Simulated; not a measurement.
`B[CH](B)[AlH2]` + `[SiH3][GaH][SH]` → `B[S][GaH][SiH3]` + `B[CH2][AlH2]`  (ligand exchange at a B–C bond)

Gas-phase electronic energies from the program, PBE0-D4/def2-TZVP geometries. CCSD(T)/CBS is the MP2 limit (def2-TZVPP, def2-QZVPP) plus CCSD(T) − MP2 in def2-TZVPP, frozen cores. DFT in def2-TZVPP. For Ga outer-core shells are correlated without core-valence functions, which leaves a few kJ/mol of doubt a bond. Scalar relativity is left out up to krypton. One conformer a species, not always the lowest. Close contacts that the SMILES don't draw, and that count in the energies: H···Al 2.01 Å in `B[CH](B)[AlH2]`.

`B[CH](B)[AlH2]`:

```xyz
11

B    -1.330   -0.442    0.565
C    -0.333   -0.609   -0.567
B     1.035   -0.837   -0.003
Al    0.355    1.303   -0.342
H    -2.460   -0.812    0.432
H    -1.000    0.025    1.620
H    -0.656   -1.087   -1.485
H     1.830   -1.690   -0.242
H     1.458    0.049    0.774
H    -0.226    2.295    0.737
H     1.327    1.804   -1.488
```

`[SiH3][GaH][SH]`:

Cartesian coordinates in Å:
```
Si -0.088 0.117 1.312
Ga 0.652 -0.573 -0.869
S -0.385 0.234 -2.639
H -1.238 1.056 1.210
H 1.014 0.800 2.044
H -0.513 -1.062 2.117
H 1.816 -1.555 -1.230
H -1.257 0.983 -1.944
```

`B[S][GaH][SiH3]`:

Cartesian coordinates in Å:
```
B 1.536 1.410 -0.642
S 0.195 1.455 -1.810
Ga -1.214 -0.050 -0.940
Si -0.592 -1.171 1.099
H 2.467 2.129 -0.846
H 1.516 0.692 0.313
H -2.521 -0.224 -1.790
H -0.400 -0.185 2.197
H -1.658 -2.127 1.507
H 0.673 -1.930 0.912
```

`B[CH2][AlH2]`:

```xyz
9

B    -0.624    0.169   -1.239
C    -0.406    0.682    0.163
Al    0.839   -0.647    0.953
H     0.119    0.479   -2.129
H    -1.486   -0.635   -1.471
H    -1.257    0.623    0.849
H     0.166    1.610    0.266
H     2.400   -0.392    0.869
H     0.250   -1.888    1.741
```

CCSD(T)/CBS gives -22.8 kJ/mol.

(1) Another level gave -33.2 kJ/mol. Which?
A. r2SCAN/def2-TZVPP
B. LDA (SPW92)/def2-TZVPP
C. BHLYP/def2-TZVPP
D. RPA@PBE/def2-TZVPP

Largest T1 diagnostic among the species: 0.014.

Answers

(1) C. BHLYP -33.2, LDA (SPW92) 3.0, RPA@PBE/def2-TZVPP -29.1, r2SCAN -14.0 kJ/mol.

At CCSD(T), def2-SVP lies −6.2 kJ/mol from the extrapolated value and def2-TZVPP −2.7 kJ/mol. In def2-TZVPP, CCSD(T) changes the Hartree–Fock value by +22.5 kJ/mol (the triples alone add +2.7 kJ/mol) and MP2 changes it by +21.1 kJ/mol.

CCSD(T)/CBS has its own doubt, a few kJ/mol and more with outer-core shells, so smaller differences from it don't rank the levels.

Wall times of runs on species here (8 to 11 atoms): CCSD(T)/def2-SVP single point (4 runs), 1.1 to 8.5 s each on 2 threads; PBE0-D4/def2-TZVPP single point (4 runs), 1.9 to 6 s each on 2 threads; MP2/def2-QZVPP single point (4 runs), 12 to 29 s each on 2 threads, plus one NVIDIA H100 GPU for one of the runs; PBE0-D4/def2-TZVP relaxation (4 runs), 26 to 70 s each on 2 threads, plus one NVIDIA H100 GPU for one of the runs; CCSD(T)/def2-TZVPP single point (4 runs), 13 s to 7.7 min each on 2 threads, plus one NVIDIA H100 GPU for one of the runs; PBE0-D4/def2-TZVP vibrational analysis (4 runs), 62 s to 3 min each on 2 threads, plus one NVIDIA H100 GPU for one of the runs. They ran on various AMD EPYC, Arm Neoverse and Intel Xeon processors. The hosts and some GPUs were shared, and the program was a development build.
